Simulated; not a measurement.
Species: the germanium ion Ge4+. Configuration: [Ar] 3d10.

All-electron calculation, scalar-relativistic Kohn-Sham, PBE, spin-polarised, spherical densities, point nucleus. Program: a radial shooting solver on a logarithmic mesh with Libxc functionals.

Energy parts (eV):
| part | energy |
|---|---|
| total | -57008.143 |
| kinetic | 58043.525 |
| electron-nucleus | -136011.592 |
| Hartree | 23091.460 |
| exchange-correlation | -2131.536 |

Orbitals (lengths in bohr, moments of r in powers of bohr; <r^-3> diverges for s and p1/2; r(90%) holds 90 % of the orbital's charge):
orbital  occ.  eigenvalue (eV)  <r^-3>  r(90%)      <r>
1s          2        -11011.44       -  0.0840  0.04700
2s          2        -1421.028       -   0.325   0.2100
2p          6        -1248.042   994.8   0.300   0.1837
3s          2        -217.6487       -   0.932   0.6237
3p          6        -164.7395   134.7   0.992   0.6456
3d         10         -78.0357   14.48    1.20   0.7169
4s          0         -52.2967       -    2.56    1.763
4p          0         -40.9332   14.82    2.92    1.997

The highest occupied level is 3d at -78.036 eV. The density falls to 0.001 e/bohr^3 at r = 2.36 bohr. Summed over all electrons, <r^2> = 10.67 bohr^2, which gives a Langevin (diamagnetic) susceptibility term of -8.45 x 10^-6 cm^3/mol. For comparison, the ionisation energy in NIST's Atomic Spectra Database is 90.50 eV (measured). In exact Kohn-Sham theory the highest level is minus the ionisation energy, but local and semilocal functionals leave it too shallow, through self-interaction and a potential that decays too fast; potentials with the right tail come closer.

Run time: the run behind this took 0.18 s of wall time on one thread (processor not recorded).
